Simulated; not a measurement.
Input (PBE0/STO-3G):

Input:
```yaml
crystal:
  periodic: [false, false, false]
  atoms:
    - {symbol: Al, position_ang: [-0.00000000, -0.00000000, -0.11472573]}
    - {symbol: H, position_ang: [0.00000000, 0.00000000, 1.49143454]}
basis:
  gaussian:
    orbitals: STO-3G
hamiltonian:
  xc: {name: PBE0}
magnetization: {spin_polarized: true, initial_magnetization: 2}
```

Output:

```
WARN dft: RAYON_NUM_THREADS=1 ignored (pool sized by the plan → 1); use --threads N
Functional definition: PBE0
integrals: 0.00 GiB planned
102 factors; integrals over basis functions are off by at most 1.3e-5 eV
mean field: 0.05 GiB planned
mean field evaluation 1: about -6523.7887 eV, gradient 4.8e0 eV
mean field evaluation 2: about -6523.9844 eV, gradient 2.4e0 eV
mean field evaluation 4: about -6524.0601 eV, gradient 8.8e-2 eV
mean field evaluation 8: about -6524.0552 eV, gradient 2.3e-4 eV
mean field -6524.05515221 eV, -239.7546046804 hartree, gradient 2.4e-5 eV, S^2 2.001654; 0 other end points of the search recorded, 0 dependent functions left out
reference -6524.05516400 eV, -239.7546051135 hartree; 8, 6 occupied and 2, 4 virtual orbitals, 102 factors
Total energy: -6524.05516400 eV, -239.7546051135 hartree
```
